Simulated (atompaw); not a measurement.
**Be (Z = 4) PAW (atompaw): all-electron and pseudo phase curves**

- Element: beryllium (Be)
- Generator: atompaw 4.2.0.5
- Type: PAW
- Functional: LDA (PW92)
- Relativity: scalar-relativistic
- Frozen core: [He]
- Valence charge: 2
- Reference configuration: 2s2 2p0
- Partial waves: 2s (bound): rc 1.50 bohr; 2s channel at 0.55 Ry: rc 1.50 bohr; 2p (bound, empty): rc 3.00 bohr; 2p channel at 0.2 Ry: rc 3.00 bohr; 3d channel at -0.05 Ry: rc 3.00 bohr; 3d channel at 2.2 Ry: rc 3.00 bohr
- Local potential: troulliermartins scheme with l = 3 at 0 Ry, radius 2.35 bohr
- Core correction: smooth core density matched at 1.80 bohr
- Augmentation charge: sinc compensation charge, radius 2.30 bohr; PAW radius 3.00 bohr; waves and projectors: custom rrkj gramschmidtortho

The phase is arctan(r·u′/u) with u = r·R(r), unwrapped; energies in Ry, scanned from -2 to 5 Ry. A pole is an energy at which the radial function vanishes at the test radius. The pseudo phase is shifted by a multiple of π to meet the all-electron one at the reference energy, and phase errors are pseudo minus all-electron; the curves can meet again beyond the range given. Levels narrower than the energy grid can be missing from the lists of poles.

Question: For each channel, where are the poles, and over which energies does the pseudopotential scatter like the atom?

Answer:

```
channel  radius (bohr)  reference energy (Ry)  poles, all-electron  poles, pseudo  unbroken range about the reference energy with phases within 0.05 rad  phase error 1 Ry above the reference energy (rad)
      s           3.01                  -0.41           0.21, 4.60     0.21, 4.50                                                        the whole range                                             +0.000
      p           3.01                  -0.15           0.46, 4.01     0.46, 3.20                                                              below 1.5                                             -0.001
      d           3.01                  -0.05                 2.41           2.41                                                              below 3.9                                             +0.004
```

Phases in the d channel:

```tsv
E (Ry)	all-electron	pseudo
-2.00	1.353	1.353
-1.76	1.341	1.341
-1.52	1.327	1.327
-1.28	1.310	1.311
-1.04	1.290	1.290
-0.80	1.265	1.265
-0.56	1.232	1.232
-0.32	1.188	1.188
-0.08	1.124	1.124
0.16	1.026	1.026
0.40	0.854	0.854
0.64	0.512	0.513
0.88	-0.145	-0.141
1.12	-0.804	-0.801
1.36	-1.151	-1.149
1.60	-1.326	-1.326
1.84	-1.430	-1.430
2.08	-1.500	-1.500
2.32	-1.553	-1.553
2.56	-1.597	-1.597
2.80	-1.638	-1.637
3.04	-1.679	-1.676
3.28	-1.724	-1.718
3.52	-1.780	-1.767
3.76	-1.858	-1.830
4.00	-1.984	-1.919
4.24	-2.234	-2.062
4.48	-2.838	-2.331
4.72	-3.732	-2.880
4.96	-4.184	-3.614
```

Timing: the atompaw run behind this needed 0.69 s (wall time) on one thread (processor not recorded).
